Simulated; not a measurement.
Results of a calculation; reference values are marked as such.
Numerical settings for neutral meitnerium, [Rn] 5f14 6d7 7s2. Code: a radial shooting solver on a logarithmic mesh with Libxc functionals. Model: scalar-relativistic Kohn-Sham, PBE, spin-polarised, spherical densities, point nucleus; open shells are filled with parallel spins first (spin-orbit coupling, left out, can overturn this in heavy ions). The defaults (mesh step 0.008 in ln r, mesh end at 40 bohr or more with all orbitals vanishing there, Anderson mixing 0.5 over 9 steps, residual threshold near 1e-9 with the energy settled to 1e-9 hartree or 1e-11 of itself, here a cap of 84 iterations) give E = -43702.319 hartree and 6d at -4.935 eV in 15 iterations. Times are rough (one thread of a shared host). Changes against that run (0 stands for a change within the tolerance of the run):

setting,iterations,converged,E (mhartree),e(6d) (meV),CPU (s)
mesh step in ln r 0.005,15,yes,0,0,0.86
mesh step in ln r 0.03,15,yes,+0.0364,0,0.18
mesh step in ln r 0.2,4,no,diverged,-,0.02
mesh end (bohr) 1,14,level above zero,+5.24e+05,+9.51e+05,0.4
mesh end (bohr) 8,15,yes,+1.49,+78.6,0.52
residual threshold 1e-05,11,yes,0,-0.0796,0.46
residual threshold 0.1,10,yes,0,-1.21,0.43
mixing 1,14,yes,0,0,0.52
"linear mixing, mixing 0.2",84,no,0,0,2.3
"linear mixing, mixing 1",84,no,+1.03e+06,+4.95e+03,8.6
mixing history 20,19,yes,0,0,0.64
iteration cap 5,5,no,+4.07,-134,0.23

Settled on a wrong energy, with an occupied level pushed above zero by the early mesh end: mesh end (bohr) 1 (+524 hartree). Apart from these: settings that end as converged yet miss the energy by more than 1 mhartree: mesh end (bohr) 8 (+0.00149 hartree). A mesh that ends early acts as a hard wall.

Hardware for the timed runs behind this: one thread of Arm Neoverse N1. The machines were shared with other jobs.
